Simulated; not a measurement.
Two isomers of CH8AlBSi2: A = `C[Si]1([SiH3])[BH][AlH]1`, B = `[AlH2][CH]1[SiH2]B1[SiH3]`.

Computed with an electronic-structure code on PBE0-D4/def2-TZVP structures; ΔE is electronic, products minus reactants. CBS: MP2 limit from def2 TZ/QZ plus the TZ coupled-cluster correction, frozen cores. DFT in def2-TZVPP. Close contacts that the SMILES don't draw, and that count in the energies: H···Al 1.90 Å in `C[Si]1([SiH3])[BH][AlH]1`; H···Al 1.99 Å in `[AlH2][CH]1[SiH2]B1[SiH3]`.

A:

Z-matrix (Å, degrees):
```
Si
Si 1 2.313
Al 1 2.783 2 61.9
H 1 1.551 2 102.5 3 -4.9
H 1 1.489 2 119.9 3 109.2
H 1 1.487 2 119.3 3 -114.0
B 2 1.871 1 107.1 3 30.4
C 2 1.881 1 114.7 3 -155.9
H 3 1.586 1 114.1 2 146.1
H 7 1.192 2 132.3 1 176.7
H 8 1.091 2 109.5 1 173.6
H 8 1.093 2 110.8 1 -66.8
H 8 1.092 2 111.1 1 53.5
```

B:

Z-matrix (Å, degrees):
```
Si
C 1 1.892
Al 1 2.566 2 51.1
B 1 1.950 2 44.7 3 128.5
H 1 1.541 2 101.2 3 8.4
H 1 1.482 2 124.1 3 -110.2
H 2 1.091 1 141.8 3 102.7
H 3 1.581 1 112.9 2 109.6
H 3 1.582 1 115.9 2 -99.0
Si 4 1.984 1 143.9 2 162.0
H 10 1.489 4 113.4 1 -159.2
H 10 1.490 4 109.3 1 -38.2
H 10 1.489 4 109.4 1 79.8
```

Question: Which is lower in electronic energy at CCSD(T)/CBS, and by how much? (An estimate is asked.)

Answer: Computed: A, by 1.8 kcal/mol.

Question: Give E(B) − E(A) in kcal/mol with PBE0-D4, CCSD/def2-TZVPP, r2SCAN-D4, MP2/def2-TZVPP, ωB97M-V, BLYP-D4, CCSD(T)/def2-TZVPP. (Best estimate.)

Answer: The calculation gave: PBE0-D4 5.7, CCSD/def2-TZVPP 0.4, r2SCAN-D4 3.6, MP2/def2-TZVPP 1.8, ωB97M-V 0.0, BLYP-D4 2.1, CCSD(T)/def2-TZVPP 2.2. None reverses the order clearly.

Question: Does the order hold for the free energy at 298.15 K (harmonic terms from PBE0-D4)? (Estimate.)

Answer: Computed: No: G(B) − G(A) = -2.9 kcal/mol.

Largest T1 diagnostic: 0.016.

At CCSD(T), def2-SVP lies −2.3 kcal/mol from the extrapolated value and def2-TZVPP +0.4 kcal/mol. In def2-TZVPP, CCSD(T) changes the Hartree–Fock value by +9.0 kcal/mol (the triples alone add +1.9 kcal/mol) and MP2 changes it by +8.6 kcal/mol.

Wall-clock times of runs on species here (13 atoms): BLYP-D4/def2-TZVPP single point (2 runs), 2 to 2.9 s each; PBE0-D4/def2-TZVPP single point (2 runs), 4.9 to 5.5 s each; r2SCAN-D4/def2-TZVPP single point (2 runs), 7.5 to 8 s each; wB97M-V/def2-TZVPP single point (2 runs), 19 s each; PBE0-D4/def2-TZVP relaxation (2 runs), 44 to 70 s each; CCSD(T)/def2-TZVPP single point (2 runs), 3.7 min each. They ran on 4 threads of Arm Neoverse V1 (where recorded). Some hosts were shared with other jobs. The program was a development build.
